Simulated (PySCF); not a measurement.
Trend along the alkali metals: MBr molecules

PBE with triple-zeta basis sets in PySCF, for the lowest determinant that a PBE0 search found; no spin–orbit coupling. De refers to high-spin ground-configuration atoms. A positive dipole means M(−)Br(+).

```
 M                   basis  state (unpaired electrons)  Re (Å)  ωe (cm⁻¹)  De (eV)   μ (D)
Li            x2c-TZVPPall      singlet (closed shell)   2.176        557     4.24   -6.84
Na              def2-TZVPP      singlet (closed shell)   2.517        290     3.71   -8.53
 K              def2-TZVPP      singlet (closed shell)   2.854        212     3.88  -10.27
Rb            x2c-TZVPPall      singlet (closed shell)   2.943        166     3.92  -10.20
Cs              def2-TZVPP      singlet (closed shell)   3.091        146     4.05  -10.39
Fr  cc-pVTZ-X2C/cc-pVTZ-DK      singlet (closed shell)   3.136        134     3.88  -10.06
```

The shortest bond is that of LiBr (2.176 Å), the longest that of FrBr (3.136 Å).

The rows differ in basis set, which adds steps of its own.

Relativity is treated differently too: Li spin-free X2C; Na no relativity; K no relativity; Rb spin-free X2C; Cs scalar-relativistic core potentials; Fr spin-free X2C.

Down a group bonds as a rule get longer and wavenumbers fall, partly through the reduced mass; this series shows no clear exception.

These are scalar-relativistic numbers at best; spin–orbit coupling would shift them, the dissociation energy most.
